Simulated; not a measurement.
W, 74 electrons, occupied as [Xe] 4f14 5d4 6s2. All-electron calculation, Dirac Kohn-Sham, BP86, spin-unpolarised, spherical densities, finite nucleus; open shells fill j = l - 1/2 first; Fermi nuclear charge, rms radius 5.3658 fm. Program: a radial shooting solver on a logarithmic mesh with Libxc functionals.

Normalised radial functions P(r) = r R(r) (large component), r in bohr:

```
   r/bohr * 6s1/2 (the largest magnitude, 0.609, reaches the edge; | marks zero)
 0.002839                             | *
 0.003879                             | *
 0.005342                             | *
 0.007356                             |  *
  0.01005                             | *
  0.01384                             | *
  0.01906                             |*
  0.02604                            *|
  0.03586                          *  |
  0.04938                         *   |
  0.06746                          *  |
   0.0929                             |*
   0.1279                             |    *
   0.1748                             |    *
   0.2407                           * |
   0.3315                     *       |
   0.4528                        *    |
   0.6236                             |      *
   0.8588                             |            *
    1.183                             |   *
    1.616                *            |
    2.225   *                         |
    3.064  *                          |
    4.186          *                  |
    5.765                     *       |
    7.939                           * |
    10.85                             *
    14.94                             *
```

6s1/2: eigenvalue -5.759 eV, 5 radial nodes at r = 0.0218, 0.0871, 0.225, 0.518, 1.28 bohr, <r> = 3.19 bohr, 90 % of the charge inside 4.74 bohr.

The calculation behind this took 0.22 s of wall time on one thread (processor not recorded).
